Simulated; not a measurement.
Fr82+, 5 electrons, occupied as 2s2 2p1 3p2 (not the ground configuration). Method: scalar-relativistic Kohn-Sham, PBEsol, spin-polarised, spherical densities, point nucleus; open shells are filled with parallel spins first (spin-orbit coupling, left out, can overturn this in heavy ions); computed with a radial shooting solver on a logarithmic mesh with Libxc functionals.

Unscreened Slater integrals over Kohn-Sham orbitals (eV). They are taken over the spin-up orbitals.

integral,value
"F0(3p,3p)",177.43
"F2(3p,3p)",87.979
"F0(3p,2p)",234.00
"F2(3p,2p)",62.605
"G0(3p,2p)",25.036
"G2(3p,2p)",28.130
"F0(3p,2s)",228.12
"G1(3p,2s)",19.919
"F0(2p,2p)",462.76
"F2(2p,2p)",218.86
"F0(2p,2s)",433.92
"G1(2p,2s)",248.36
"F0(2s,2s)",416.53

Derived for the open shells (J is the average intra-shell exchange parameter used in DFT+U). 2p: J = F2/5 = 43.77 eV. 3p: J = F2/5 = 17.60 eV.

Timing: the calculation behind this took 0.07 s (wall time) on one thread (processor not recorded).
